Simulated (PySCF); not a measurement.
PySCF input file for MgHCl, SMILES [MgH][Cl], PBE0/def2-TZVPD. Coordinates come from a r2SCAN-D4/def2-TZVPD optimisation.

```python
import numpy as np
from pyscf import gto, scf, dft, lo
from pyscf.data import radii
from pyscf.prop.polarizability import rks as pol

mol = gto.M(
    atom='''
    Mg    0.00000000    0.00000000    1.18458842
    H     0.00000000    0.00000000    2.87258909
    Cl    0.00000000    0.00000000   -1.00515589
    ''',
    basis='def2-TZVPD',
    charge=0,
    spin=0,
    symmetry=True,
    symmetry_subgroup='C2v',
    max_memory=1600,
    verbose=4,
)
mf = dft.RKS(mol, xc='pbe0').density_fit(auxbasis='def2-universal-jkfit')
mf.grids.level = 3
mf.conv_tol = 1e-10
mf.max_cycle = 100
mf.kernel()
mf.analyze()

# [left out here: the lines that compute and print the populations, bond orders and multipoles]
```

It prints:

```
PySCF version 2.14.0

[INPUT] verbose = 4
[INPUT] num. atoms = 3
[INPUT] num. electrons = 30
[INPUT] charge = 0
[INPUT] spin (= nelec alpha-beta = 2S) = 0
[INPUT] symmetry True subgroup C2v
[INPUT] Mole.unit = angstrom
[INPUT] Symbol           X                Y                Z      unit          X                Y                Z       unit  Magmom
[INPUT]  1 Mg     0.000000000000   0.000000000000   1.184588420000 AA    0.000000000000   0.000000000000   2.238547684131 Bohr   0.0
[INPUT]  2 H      0.000000000000   0.000000000000   2.872589090000 AA    0.000000000000   0.000000000000   5.428406648514 Bohr   0.0
[INPUT]  3 Cl     0.000000000000   0.000000000000  -1.005155890000 AA    0.000000000000   0.000000000000  -1.899469344593 Bohr   0.0

nuclear repulsion = 55.380805532665
point group symmetry = Coov, use subgroup C2v
symmetry origin: [0.00000000e+00 0.00000000e+00 2.36847579e-16]
symmetry axis x: [1. 0. 0.]
symmetry axis y: [0. 1. 0.]
symmetry axis z: [0. 0. 1.]
num. orbitals of irrep A1 = 41
num. orbitals of irrep A2 = 7
num. orbitals of irrep B1 = 21
num. orbitals of irrep B2 = 21
number of shells = 34
number of NR pGTOs = 139
number of NR cGTOs = 90
basis = def2-TZVPD
ecp = {}


[settings echo left out]
init E= -660.601264597863
HOMO (A1) = -0.321283372641449  LUMO (A1) = -0.0753141176027654  gap/eV = 6.69316
cycle= 1 E= -660.659274435071  delta_E= -0.058  |g|= 0.303  |ddm|= 1.38
HOMO (B1) = -0.252413690608996  LUMO (A1) = -0.0360800468539892  gap/eV = 5.88674
cycle= 2 E= -660.655715127254  delta_E= 0.00356  |g|= 0.365  |ddm|= 0.74
HOMO (A1) = -0.300059154549718  LUMO (A1) = -0.0377395518698513  gap/eV = 7.13808
cycle= 3 E= -660.6898930641  delta_E= -0.0342  |g|= 0.0227  |ddm|= 0.368
HOMO (A1) = -0.305714273013734  LUMO (A1) = -0.0384358757274335  gap/eV = 7.27302
cycle= 4 E= -660.689996831315  delta_E= -0.000104  |g|= 0.00634  |ddm|= 0.0299
HOMO (A1) = -0.30433738438963  LUMO (A1) = -0.0377005852330683  gap/eV = 7.25556
cycle= 5 E= -660.69000672504  delta_E= -9.89e-06  |g|= 0.00181  |ddm|= 0.00704
HOMO (A1) = -0.304195791274509  LUMO (A1) = -0.0376798706921306  gap/eV = 7.25227
cycle= 6 E= -660.690007619967  delta_E= -8.95e-07  |g|= 0.000433  |ddm|= 0.00181
HOMO (A1) = -0.304263063697668  LUMO (A1) = -0.0376676536421776  gap/eV = 7.25443
cycle= 7 E= -660.690007672046  delta_E= -5.21e-08  |g|= 5.68e-05  |ddm|= 0.000486
HOMO (A1) = -0.304277452208272  LUMO (A1) = -0.0376719934962146  gap/eV = 7.25470
cycle= 8 E= -660.690007672848  delta_E= -8.02e-10  |g|= 1.01e-05  |ddm|= 7.89e-05
HOMO (A1) = -0.304272311383269  LUMO (A1) = -0.0376706220324259  gap/eV = 7.25460
cycle= 9 E= -660.690007672891  delta_E= -4.29e-11  |g|= 1.13e-06  |ddm|= 1.9e-05
HOMO (A1) = -0.304272863693711  LUMO (A1) = -0.0376705987554864  gap/eV = 7.25462
Extra cycle  E= -660.690007672891  delta_E=    0  |g|= 8.99e-07  |ddm|= 2.76e-06
converged SCF energy = -660.690007672891
**** SCF Summaries ****
Total Energy =                        -660.690007672890829
Nuclear Repulsion Energy =              55.380805532665008
One-electron Energy =                -1026.578628626629779
Two-electron Energy =                  310.507815421073929
Two-electron Coulomb Energy =          355.407913256194092
DFT Exchange-Correlation Energy =      -44.900097835120178
HOMO-LUMO gap [eV] =                     7.254617145040349
Wave-function symmetry = A1
occupancy for each irrep:     A1   A2   B1   B2
                               9    0    3    3
**** MO energy ****
MO #1 (A1 #1), energy= -101.662388534011 occ= 2
MO #2 (A1 #2), energy= -46.9646116050981 occ= 2
MO #3 (A1 #3), energy= -9.48947970259441 occ= 2
MO #4 (A1 #4), energy= -7.21927148509983 occ= 2
MO #5 (B1 #1), energy= -7.21737126809934 occ= 2
MO #6 (B2 #1), energy= -7.21737126809932 occ= 2
MO #7 (A1 #5), energy= -3.18506967642238 occ= 2
MO #8 (B1 #2), energy= -1.90963223892754 occ= 2
MO #9 (B2 #2), energy= -1.90963223892754 occ= 2
MO #10 (A1 #6), energy= -1.90292688498441 occ= 2
MO #11 (A1 #7), energy= -0.795508576443638 occ= 2
MO #12 (A1 #8), energy= -0.364511631243197 occ= 2
MO #13 (B1 #3), energy= -0.319581638803468 occ= 2
MO #14 (B2 #3), energy= -0.319581638803466 occ= 2
MO #15 (A1 #9), energy= -0.304272863693711 occ= 2
MO #16 (A1 #10), energy= -0.0376705987554864 occ= 0
MO #17 (B1 #4), energy= -0.0219019772914812 occ= 0
MO #18 (B2 #4), energy= -0.0219019772914777 occ= 0
MO #19 (A1 #11), energy= 0.036024943457801 occ= 0
MO #20 (A1 #12), energy= 0.0464191250709831 occ= 0
MO #21 (B1 #5), energy= 0.0593787681867735 occ= 0
MO #22 (B2 #5), energy= 0.0593787681867717 occ= 0
MO #23 (B1 #6), energy= 0.0829058020150732 occ= 0
MO #24 (B2 #6), energy= 0.0829058020150839 occ= 0
MO #25 (A1 #13), energy= 0.0899100865279216 occ= 0
MO #26 (A2 #1), energy= 0.106974837424229 occ= 0
MO #27 (A1 #14), energy= 0.106974944145185 occ= 0
MO #28 (B1 #7), energy= 0.143579157975854 occ= 0
MO #29 (B2 #7), energy= 0.143579157975859 occ= 0
MO #30 (A1 #15), energy= 0.162674367224881 occ= 0
MO #31 (A1 #16), energy= 0.213576491492548 occ= 0
MO #32 (A1 #17), energy= 0.228176320382179 occ= 0
MO #33 (A2 #2), energy= 0.228176393676876 occ= 0
MO #34 (A1 #18), energy= 0.240555214067135 occ= 0
MO #35 (B1 #8), energy= 0.260817283332919 occ= 0
MO #36 (B2 #8), energy= 0.260817283332916 occ= 0
MO #37 (A1 #19), energy= 0.284432845681163 occ= 0
MO #38 (B1 #9), energy= 0.315996138423008 occ= 0
MO #39 (B2 #9), energy= 0.315996138422999 occ= 0
MO #40 (A1 #20), energy= 0.316337310160094 occ= 0
MO #41 (B1 #10), energy= 0.368644404094892 occ= 0
MO #42 (B2 #10), energy= 0.368644404094894 occ= 0
MO #43 (A1 #21), energy= 0.497582613405065 occ= 0
MO #44 (B1 #11), energy= 0.534030977001306 occ= 0
MO #45 (B2 #11), energy= 0.53403097700131 occ= 0
MO #46 (A1 #22), energy= 0.575819698676987 occ= 0
MO #47 (A2 #3), energy= 0.58608785247669 occ= 0
MO #48 (A1 #23), energy= 0.586087936078391 occ= 0
MO #49 (A1 #24), energy= 0.606631896656889 occ= 0
MO #50 (A1 #25), energy= 0.6397267677239 occ= 0
MO #51 (A2 #4), energy= 0.639727304609395 occ= 0
MO #52 (B1 #12), energy= 0.667931505889838 occ= 0
MO #53 (B2 #12), energy= 0.667931505889836 occ= 0
MO #54 (B1 #13), energy= 0.731927337065944 occ= 0
MO #55 (B2 #13), energy= 0.731927337065949 occ= 0
MO #56 (A1 #26), energy= 0.759808448663421 occ= 0
MO #57 (A1 #27), energy= 0.915795239256333 occ= 0
MO #58 (A1 #28), energy= 1.18238723543159 occ= 0
MO #59 (B1 #14), energy= 1.67146197225147 occ= 0
MO #60 (B2 #14), energy= 1.67146197225147 occ= 0
MO #61 (B1 #15), energy= 1.85369635184299 occ= 0
MO #62 (B2 #15), energy= 1.85369635184299 occ= 0
MO #63 (A1 #29), energy= 1.92178302014975 occ= 0
MO #64 (A1 #30), energy= 1.95209256343686 occ= 0
MO #65 (A2 #5), energy= 1.95210204079128 occ= 0
MO #66 (B1 #16), energy= 2.00922372817195 occ= 0
MO #67 (B2 #16), energy= 2.00922372817194 occ= 0
MO #68 (A1 #31), energy= 2.0455443345227 occ= 0
MO #69 (A1 #32), energy= 2.0959429655745 occ= 0
MO #70 (A1 #33), energy= 2.11415432939769 occ= 0
MO #71 (A2 #6), energy= 2.11415534893498 occ= 0
MO #72 (B1 #17), energy= 2.12104178876051 occ= 0
MO #73 (B2 #17), energy= 2.12104178876051 occ= 0
MO #74 (B1 #18), energy= 2.19519666954404 occ= 0
MO #75 (B2 #18), energy= 2.19519666954405 occ= 0
MO #76 (B1 #19), energy= 2.42741300739652 occ= 0
MO #77 (B2 #19), energy= 2.42741300739652 occ= 0
MO #78 (A1 #34), energy= 2.45262390480043 occ= 0
MO #79 (A1 #35), energy= 2.64367073012082 occ= 0
MO #80 (A1 #36), energy= 2.83050190589219 occ= 0
MO #81 (A1 #37), energy= 4.96428136160951 occ= 0
MO #82 (A1 #38), energy= 6.43165341570565 occ= 0
MO #83 (A2 #7), energy= 6.43165500145211 occ= 0
MO #84 (B1 #20), energy= 6.4639951038274 occ= 0
MO #85 (B2 #20), energy= 6.4639951038274 occ= 0
MO #86 (A1 #39), energy= 6.68689981819472 occ= 0
MO #87 (B1 #21), energy= 10.8966305234093 occ= 0
MO #88 (B2 #21), energy= 10.8966305234093 occ= 0
MO #89 (A1 #40), energy= 11.0070550405182 occ= 0
MO #90 (A1 #41), energy= 25.0538315401019 occ= 0
 ** Mulliken pop on meta-lowdin orthogonal AOs  **
 ** Mulliken pop  **
pop of  0 Mg 1s           1.99999
pop of  0 Mg 2s           1.99975
pop of  0 Mg 3s           0.66404
pop of  0 Mg 4s           0.00694
pop of  0 Mg 5s           0.00018
pop of  0 Mg 2px          1.99983
pop of  0 Mg 2py          1.99983
pop of  0 Mg 2pz          1.99988
pop of  0 Mg 3px          0.00773
pop of  0 Mg 3py          0.00773
pop of  0 Mg 3pz          0.02547
pop of  0 Mg 4px          0.00056
pop of  0 Mg 4py          0.00056
pop of  0 Mg 4pz          0.00552
pop of  0 Mg 5px          0.00123
pop of  0 Mg 5py          0.00123
pop of  0 Mg 5pz          0.00274
pop of  0 Mg 6px          0.00005
pop of  0 Mg 6py          0.00005
pop of  0 Mg 6pz          0.00387
pop of  0 Mg 3dxy         0.00000
pop of  0 Mg 3dyz         0.00046
pop of  0 Mg 3dz^2        0.00095
pop of  0 Mg 3dxz         0.00046
pop of  0 Mg 3dx2-y2      0.00000
pop of  0 Mg 4dxy         0.00000
pop of  0 Mg 4dyz         0.00280
pop of  0 Mg 4dz^2        0.00414
pop of  0 Mg 4dxz         0.00280
pop of  0 Mg 4dx2-y2      0.00000
pop of  0 Mg 5dxy         0.00000
pop of  0 Mg 5dyz         0.00041
pop of  0 Mg 5dz^2        0.00059
pop of  0 Mg 5dxz         0.00041
pop of  0 Mg 5dx2-y2      0.00000
pop of  1 H 1s            1.43767
pop of  1 H 2s            0.01021
pop of  1 H 3s            0.00483
pop of  1 H 2px           0.00014
pop of  1 H 2py           0.00014
pop of  1 H 2pz           0.00627
pop of  1 H 3px           0.00036
pop of  1 H 3py           0.00036
pop of  1 H 3pz           0.00002
pop of  2 Cl 1s           1.99999
pop of  2 Cl 2s           1.99976
pop of  2 Cl 3s           1.95313
pop of  2 Cl 4s           0.00840
pop of  2 Cl 5s           0.00110
pop of  2 Cl 6s           0.00042
pop of  2 Cl 2px          1.99994
pop of  2 Cl 2py          1.99994
pop of  2 Cl 2pz          1.99993
pop of  2 Cl 3px          1.97477
pop of  2 Cl 3py          1.97477
pop of  2 Cl 3pz          1.84730
pop of  2 Cl 4px          0.00377
pop of  2 Cl 4py          0.00377
pop of  2 Cl 4pz          0.00263
pop of  2 Cl 5px          0.00004
pop of  2 Cl 5py          0.00004
pop of  2 Cl 5pz          0.00181
pop of  2 Cl 6px          0.00010
pop of  2 Cl 6py          0.00010
pop of  2 Cl 6pz          0.00124
pop of  2 Cl 7px          0.00001
pop of  2 Cl 7py          0.00001
pop of  2 Cl 7pz          0.00040
pop of  2 Cl 3dxy         0.00000
pop of  2 Cl 3dyz         0.00461
pop of  2 Cl 3dz^2        0.00856
pop of  2 Cl 3dxz         0.00461
pop of  2 Cl 3dx2-y2      0.00000
pop of  2 Cl 4dxy         0.00000
pop of  2 Cl 4dyz         0.00228
pop of  2 Cl 4dz^2        0.00123
pop of  2 Cl 4dxz         0.00228
pop of  2 Cl 4dx2-y2      0.00000
pop of  2 Cl 5dxy         0.00000
pop of  2 Cl 5dyz         0.00075
pop of  2 Cl 5dz^2        0.00063
pop of  2 Cl 5dxz         0.00075
pop of  2 Cl 5dx2-y2      0.00000
pop of  2 Cl 4f-3         0.00000
pop of  2 Cl 4f-2         0.00000
pop of  2 Cl 4f-1         0.00019
pop of  2 Cl 4f+0         0.00043
pop of  2 Cl 4f+1         0.00019
pop of  2 Cl 4f+2         0.00000
pop of  2 Cl 4f+3         0.00000
 [note: PySCF takes these on meta-Lowdin orbitals]
 ** Mulliken atomic charges  **
charge of    0Mg =      1.25981
charge of    1H =     -0.46000
charge of    2Cl =     -0.79981
Dipole moment(X, Y, Z, Debye):  0.00000,  0.00000,  1.60567
Mulliken charges [ 0.5648 -0.1213 -0.4435] spin [0. 0. 0.]
lowdin charges [ 0.4357 -0.2135 -0.2222] spin [0. 0. 0.]
meta_lowdin charges [ 1.2598 -0.46   -0.7998] spin [0. 0. 0.]
IAO charges [ 1.3598 -0.5288 -0.831 ] spin [0. 0. 0.]
bond order Mg1-H2: Mayer 0.957, Wiberg (Lowdin) 0.933
bond order Mg1-Cl3: Mayer 0.708, Wiberg (Lowdin) 1.608
bond order H2-Cl3: Mayer -0.012, Wiberg (Lowdin) 0.128
dipole / D [0.     0.     1.6057] traceless quadrupole (Buckingham) / D A [[  5.3565   0.       0.    ]
 [  0.       5.3565   0.    ]
 [  0.       0.     -10.7131]]
ESP charges [ 0.8378 -0.376  -0.4618]
Isotropic polarizability 42.2916961676
Polarizability anisotropy 12.2818055968
```

Self-consistency was reached.

Cost: about 8 core-seconds (a rough figure).
